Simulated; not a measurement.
# Worked example: the barrier

An elementary step of CH5BFNS, singlet (CH₅BFNS ([CH3][NH][B]([F])[SH]) → CH₃BFN ([CH3][N][B][F]) + H₂S; bonds formed: S2–H5; bonds broken: B1–S2, N3–H5). “Start” is the structure reached by relaxing down from the saddle towards the reactants; PBE0-D4/def2-TZVP structures. The saddle:

B1  (-0.765, -0.118, -0.564)
S2  (-0.024, -0.738, -2.356)
N3  (0.306, -0.140, 0.220)
C4  (0.334, 0.175, 1.623)
H5  (1.016, -0.552, -1.443)
F6  (-2.074, 0.137, -0.569)
H7  (0.118, 0.455, -2.965)
H8  (0.727, -0.672, 2.197)
H9  (-0.646, 0.435, 2.046)
H10  (1.007, 1.019, 1.812)
(Å)

Program: an electronic-structure code. Basis: def2-TZVPP and def2-QZVPP. Cores are frozen in the correlated methods.

Energies in eV:

| quantity | saddle | start |
| --- | --- | --- |
| Hartree–Fock, triple zeta (X = 3) | -16789.26140 | -16792.78076 |
| Hartree–Fock, quadruple zeta (X = 4) | -16789.85140 | -16793.35862 |
| MP2 correlation, X = 3 | -25.20901 | -24.65226 |
| MP2 correlation, X = 4 | -27.18059 | -26.62722 |
| CCSD(T) correlation, X = 3 | -27.24200 | -26.71620 |

(1) Work out the barrier at the basis limit: extrapolate Hartree–Fock as E(X) = E∞ + A exp(−7.88 √X) and the MP2 correlation as E(X) = E∞ + B X^−2.97 (the exponents that Neese and Valeev fitted for def2-TZVPP and QZVPP), then add CCSD(T) − MP2 in triple zeta.

T1 diagnostic: at most 0.014.

## Answers

(1) Each step is linear, so take the differences first (saddle − start): Hartree–Fock 3.51936 (X = 3) and 3.50722 (X = 4); MP2 correlation -0.55675 and -0.55337; CCSD(T) correlation -0.52580.
Two points give E∞ = E(4) + w [E(4) − E(3)], with w = 1/(exp(7.88 (2 − √3)) − 1) = 0.1377 for Hartree–Fock and w = 1/((4/3)^2.97 − 1) = 0.7407 for the correlation.
Hartree–Fock: 3.50722 + 0.1377 × (-0.01214) = 3.5055 eV.
MP2 correlation: -0.55337 + 0.7407 × 0.00338 = -0.5509 eV.
CCSD(T) − MP2: -0.52580 − (-0.55675) = 0.0309 eV.
Sum: 3.5055 + (-0.5509) + 0.0309 = 2.9855 eV, or 68.85 kcal/mol. Plain CCSD(T) in triple zeta gives 2.9936 eV, so the larger basis shifts the result by -0.0081 eV.

Labels in which every atom is bracketed show which atoms are joined, not bond orders.

For scale, one of the runs: CCSD(T)/def2-TZVPP, 236 basis functions, launched by `dft run in.yaml --threads 4 --pin off --events-out ev --progress --plain --max-ram 9574MiB`. The run took 110 s on 4 CPU threads of an Arm Neoverse V1 (shared host), with 4.5 GiB of host memory at its peak.
